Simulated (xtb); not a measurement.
xtb input (GFN2-xTB):

```bash
xtb mol.xyz --gfn 2 --sp --chrg 0 --uhf 1
```
mol.xyz:
```
20

C      3.65382060    -0.05817344     0.15148793
C      2.27162152    -0.65634114    -0.09434115
C      1.13416918     0.27663935     0.31440139
C     -0.25181586    -0.31185826     0.06999296
C     -1.39303755     0.63702643     0.49135019
C     -2.75989461     0.11476898     0.23287234
O     -3.19255644    -0.02354182    -1.06296067
H      3.78639521     0.86911548    -0.41125807
H      3.79827067     0.17512405     1.20918683
H      4.44664971    -0.74566695    -0.14875723
H      2.16479548    -0.91012412    -1.15402048
H      2.17710717    -1.59912670     0.45402244
H      1.22898741     1.22222360    -0.23194469
H      1.23859557     0.52975365     1.37566508
H     -0.35524380    -1.25410720     0.61669095
H     -0.36434890    -0.56088931    -0.98981425
H     -1.29965547     0.85841644     1.55828003
H     -1.25988449     1.59625044    -0.02957307
H     -3.21726492    -0.61913029     0.88335588
H     -2.73313195     0.61412412    -1.62273030
```

Output:

```
           -------------------------------------------------
          |                Calculation Setup                |
           -------------------------------------------------

           -------------------------------------------------
          |                 G F N 2 - x T B                 |
           -------------------------------------------------

        Reference                      10.1021/acs.jctc.8b01176
      * Hamiltonian:
        H0-scaling (s, p, d)           1.850000    2.230000    2.230000
        zeta-weighting                 0.500000
      * Dispersion:
        s8                             2.700000
        a1                             0.520000
        a2                             5.000000
        s9                             5.000000
      * Repulsion:
        kExp                           1.500000    1.000000
        rExp                           1.000000
      * Coulomb:
        alpha                          2.000000
        third order                    shell-resolved
        anisotropic                    true
        a3                             3.000000
        a5                             4.000000
        cn-shift                       1.200000
        cn-exp                         4.000000
        max-rad                        5.000000

          ...................................................
          :                      SETUP                      :
          :.................................................:
          :  # basis functions                  41          :
          :  # atomic orbitals                  41          :
          :  # shells                           27          :
          :  # electrons                        43          :
          :  max. iterations                   250          :
          :  Hamiltonian                  GFN2-xTB          :
          :  restarted?                      false          :
          :  GBSA solvation                  false          :
          :  PC potential                    false          :
          :  electronic temp.          300.0000000     K    :
          :  accuracy                    1.0000000          :
          :  -> integral cutoff          0.2500000E+02      :
          :  -> integral neglect         0.1000000E-07      :
          :  -> SCF convergence          0.1000000E-05 Eh   :
          :  -> wf. convergence          0.1000000E-03 e    :
          :  Broyden damping             0.4000000          :
          :  net charge                          0          :
          :  unpaired electrons                  1          :
          ...................................................

 iter      E             dE          RMSdq      gap      omega  full diag
   1    -23.7273614 -0.237274E+02  0.286E+00    8.82       0.0  T
   2    -23.7619933 -0.346319E-01  0.159E+00    8.64       1.0  T
   3    -23.7630843 -0.109100E-02  0.688E-01    9.00       1.0  T
   4    -23.7632156 -0.131318E-03  0.107E-01    9.14       1.0  T
   5    -23.7632337 -0.181085E-04  0.458E-02    9.11       1.0  T
   6    -23.7632351 -0.143387E-05  0.139E-02    9.09       1.6  T
   7    -23.7632355 -0.312364E-06  0.289E-03    9.10       7.7  T
   8    -23.7632355 -0.207638E-07  0.146E-03    9.10      15.4  T
   9    -23.7632355 -0.185787E-08  0.269E-04    9.10      83.0  T
  10    -23.7632355 -0.136563E-09  0.106E-04    9.10     210.2  T

   *** convergence criteria satisfied after 10 iterations ***

         #    Occupation            Energy/Eh            Energy/eV
      -------------------------------------------------------------
         1        2.0000           -0.6973716             -18.9764
       ...           ...                  ...                  ...
        16        2.0000           -0.4565940             -12.4246
        17        2.0000           -0.4512858             -12.2801
        18        2.0000           -0.4348135             -11.8319
        19        2.0000           -0.4341766             -11.8145
        20        2.0000           -0.4315207             -11.7423
        21        2.0000           -0.4224482             -11.4954
        22        1.0000           -0.2820027              -7.6737 (HOMO)
        23                          0.0523003               1.4232 (LUMO)
        24                          0.0846419               2.3032
        25                          0.0996288               2.7110
        26                          0.1126712               3.0659
        27                          0.1300163               3.5379
       ...                                ...                  ...
        41                          0.3292115               8.9583
      -------------------------------------------------------------
                  HL-Gap            0.3343030 Eh            9.0968 eV
             Fermi-level           -0.2335383 Eh           -6.3549 eV

 SCC (total)                   0 d,  0 h,  0 min,  0.008 sec
 SCC setup                      ...        0 min,  0.000 sec (  1.082%)
 Dispersion                     ...        0 min,  0.000 sec (  1.177%)
 classical contributions        ...        0 min,  0.000 sec (  0.361%)
 integral evaluation            ...        0 min,  0.001 sec ( 14.413%)
 iterations                     ...        0 min,  0.004 sec ( 46.331%)
 molecular gradient             ...        0 min,  0.003 sec ( 34.965%)
 printout                       ...        0 min,  0.000 sec (  1.491%)

         :::::::::::::::::::::::::::::::::::::::::::::::::::::
         ::                     SUMMARY                     ::
         :::::::::::::::::::::::::::::::::::::::::::::::::::::
         :: total energy             -23.469027634251 Eh    ::
         :: gradient norm              0.019472421550 Eh/a0 ::
         :: HOMO-LUMO gap              9.096847357912 eV    ::
         ::.................................................::
         :: SCC energy               -23.763249933896 Eh    ::
         :: -> isotropic ES            0.021272850381 Eh    ::
         :: -> anisotropic ES          0.005829959405 Eh    ::
         :: -> anisotropic XC          0.010437943749 Eh    ::
         :: -> dispersion             -0.010927783810 Eh    ::
         :: repulsion energy           0.294222299645 Eh    ::
         :: add. restraining           0.000000000000 Eh    ::
         :: total charge              -0.000000000000 e     ::
         :::::::::::::::::::::::::::::::::::::::::::::::::::::

           -------------------------------------------------
          |                Property Printout                |
           -------------------------------------------------

    * Orbital Energies and Occupations

         #    Occupation            Energy/Eh            Energy/eV
      -------------------------------------------------------------
         1        2.0000           -0.6973716             -18.9764
       ...           ...                  ...                  ...
        10        2.0000           -0.5150957             -14.0165
        11        2.0000           -0.5065752             -13.7846
        12        2.0000           -0.4931715             -13.4199
        13        2.0000           -0.4897460             -13.3267
        14        2.0000           -0.4833551             -13.1528
        15        2.0000           -0.4616970             -12.5634
        16        2.0000           -0.4565940             -12.4246
        17        2.0000           -0.4512858             -12.2801
        18        2.0000           -0.4348135             -11.8319
        19        2.0000           -0.4341766             -11.8145
        20        2.0000           -0.4315207             -11.7423
        21        2.0000           -0.4224482             -11.4954
        22        1.0000           -0.2820027              -7.6737 (HOMO)
        23                          0.0523003               1.4232 (LUMO)
        24                          0.0846419               2.3032
        25                          0.0996288               2.7110
        26                          0.1126712               3.0659
        27                          0.1300163               3.5379
        28                          0.1359832               3.7003
        29                          0.1453216               3.9544
        30                          0.1533450               4.1727
        31                          0.1670803               4.5465
        32                          0.1821442               4.9564
        33                          0.1869496               5.0872
       ...                                ...                  ...
        41                          0.3292115               8.9583
      -------------------------------------------------------------
                  HL-Gap            0.3343030 Eh            9.0968 eV
             Fermi-level           -0.2335383 Eh           -6.3549 eV

     #   Z          covCN         q      C6AA      α(0)
     1   6 C        3.750    -0.100    22.482     6.762
     2   6 C        3.799    -0.051    21.497     6.602
     3   6 C        3.801    -0.057    21.607     6.618
     4   6 C        3.800    -0.055    21.555     6.610
     5   6 C        3.800    -0.064    21.732     6.637
     6   6 C        2.758     0.022    27.487     8.586
     7   8 O        1.658    -0.377    20.409     6.099
     8   1 H        0.924     0.032     2.551     2.498
     9   1 H        0.924     0.033     2.543     2.494
    10   1 H        0.924     0.034     2.534     2.489
    11   1 H        0.924     0.029     2.606     2.525
    12   1 H        0.924     0.030     2.591     2.517
    13   1 H        0.924     0.028     2.610     2.526
    14   1 H        0.924     0.031     2.577     2.510
    15   1 H        0.924     0.032     2.555     2.500
    16   1 H        0.924     0.030     2.589     2.516
    17   1 H        0.924     0.038     2.479     2.462
    18   1 H        0.923     0.032     2.559     2.502
    19   1 H        0.925     0.036     2.504     2.474
    20   1 H        0.805     0.298     0.727     1.339

 Mol. C6AA /au·bohr⁶  :       2811.317026
 Mol. C8AA /au·bohr⁸  :      59129.594007
 Mol. α(0) /au        :         79.266023

Wiberg/Mayer (AO) data.
largest (>0.10) Wiberg bond orders for each atom

 ---------------------------------------------------------------------------
     #   Z sym  total        # sym  WBO       # sym  WBO       # sym  WBO
 ---------------------------------------------------------------------------
     1   6 C    3.996 --     2 C    1.019     8 H    0.988     9 H    0.988
                            10 H    0.987
     2   6 C    3.997 --     1 C    1.019     3 C    1.006    11 H    0.978
                            12 H    0.978
     3   6 C    3.997 --     2 C    1.006     4 C    1.006    13 H    0.977
                            14 H    0.977
     4   6 C    3.993 --     3 C    1.006    15 H    0.978    16 H    0.978
                             5 C    0.963
     5   6 C    3.996 --     6 C    1.055    17 H    0.972    18 H    0.964
                             4 C    0.963
     6   6 C    3.305 --     7 O    1.208     5 C    1.055    19 H    0.969
     7   8 O    2.150 --     6 C    1.208    20 H    0.891
     8   1 H    0.999 --     1 C    0.988
     9   1 H    0.999 --     1 C    0.988
    10   1 H    0.998 --     1 C    0.987
    11   1 H    0.999 --     2 C    0.978
    12   1 H    0.999 --     2 C    0.978
    13   1 H    0.999 --     3 C    0.977
    14   1 H    0.999 --     3 C    0.977
    15   1 H    0.999 --     4 C    0.978
    16   1 H    0.999 --     4 C    0.978
    17   1 H    0.999 --     5 C    0.972
    18   1 H    0.999 --     5 C    0.964
    19   1 H    0.999 --     6 C    0.969
    20   1 H    0.911 --     7 O    0.891
 ---------------------------------------------------------------------------
Note: The following floating-point exceptions are signalling: IEEE_UNDERFLOW_FLAG IEEE_DENORMAL
normal termination of xtb

Topologies differ in total number of bonds
Writing topology from bond orders to xtbtopo.mol

molecular dipole:
                 x           y           z       tot (Debye)
 q only:        0.477       0.349      -0.045
   full:        0.684       0.406      -0.116       2.043
molecular quadrupole (traceless):
                xx          xy          yy          xz          yz          zz
 q only:       -4.740      -2.665       1.772      -0.452      -1.548       2.968
  q+dip:       -8.428      -2.618       3.510      -0.663      -3.134       4.918
   full:       -7.900      -2.831       3.256      -0.543      -2.804       4.644

           -------------------------------------------------
          | TOTAL ENERGY              -23.469027634251 Eh   |
          | GRADIENT NORM               0.019472421550 Eh/α |
          | HOMO-LUMO GAP               9.096847357912 eV   |
           -------------------------------------------------

------------------------------------------------------------------------
------------------------------------------------------------------------
 total:
 SCF:
```
